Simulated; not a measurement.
Mg11+, configuration 1s1.

Calculated with a radial shooting solver on a logarithmic mesh with Libxc functionals: non-relativistic Kohn-Sham, exchange-only LDA, spin-polarised, spherical densities, point nucleus; open shells are filled with parallel spins first.

Energy parts (eV):
total: -1944.742
kinetic: 1944.742
electron-nucleus: -3903.921
Hartree: 101.566
exchange: -87.128

Orbitals (lengths in bohr, moments of r in powers of bohr; <r^-3> diverges for s and p1/2; r(90%) holds 90 % of the orbital's charge):
orbital  occ.  eigenvalue (eV)  r(90%)  <r^-3>     <r>    <r^2>
1s up       1        -1872.219   0.223       -  0.1257  0.02108

The highest occupied level is 1s up at -1872.2 eV. The spin density at the nucleus is 546.6 e/bohr^3 (1s 546.6), a Fermi contact field of 2.87e+04 T. The electron density at the nucleus is 546.6 e/bohr^3. Virial ratio -V/T = 2.00000. The density falls to 0.001 e/bohr^3 at r = 0.55 bohr. Summed over all electrons, <r^2> = 0.02108 bohr^2, which gives a Langevin (diamagnetic) susceptibility term of -0.0167 x 10^-6 cm^3/mol.

The calculation behind this needed 0.04 s (wall time) on one thread (processor not recorded).
